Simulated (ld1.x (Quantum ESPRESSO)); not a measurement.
boron: excitation energies, all-electron against PAW

| Quantity | Value |
| --- | --- |
| Element | B |
| Generator | ld1.x (Quantum ESPRESSO) 7.5 |
| Type | PAW |
| Functional | PBE |
| Relativity | scalar-relativistic |
| Frozen core | [He] |
| Valence charge | 3 |
| Reference configuration | 2s2 2p1 |
| Partial waves | 2s (bound): rcut 1.05, rcutus 1.30 bohr; 2s channel at 3.65 Ry: rcut 1.05, rcutus 1.30 bohr; 2p (bound): rcut 3.30, rcutus 3.65 bohr; 2p channel at 0.65 Ry: rcut 3.30, rcutus 3.65 bohr |
| Local potential | all-electron potential smoothed inside 1.10 bohr (lloc = -1) |
| Core correction | a·sin(br)/r model core inside 0.75 bohr |
| Augmentation charge | BESSEL, radius 1.15 bohr |

Energies are relative to the spin-unpolarised reference configuration 2s2 2p1; without spin polarisation the order of configurations can differ from experiment. Not all tests gave a result: 1 of 7 tests not solved or not reliable. Left out of the table: 2s1 2p1 (solver errors, printed error -5.7 eV).

Its overlap operator is not positive definite in a basis up to 400 Ry (lowest eigenvalue p -8933.01), so the file is unfit for use: the generalised eigenproblem breaks down once the basis is large enough, and its test numbers describe a broken file.

```tsv
valence configuration	charge	ΔE all-electron (eV)	error AE − PS (meV)
2s2 2p0	+1	8.220	+229
2s1 2p0	+2	33.642	+130
2s2 2p0.5	+0.5	2.887	+33
2s0 2p3	0	11.721	-693
2s2 2p1.3	-0.3	-0.738	+1.7
2s1 2p2	0	5.851	+397
```

The ghost test of this file was not conclusive.

Time and hardware: the calculation behind this took 1.7 s on one thread (processor not recorded).
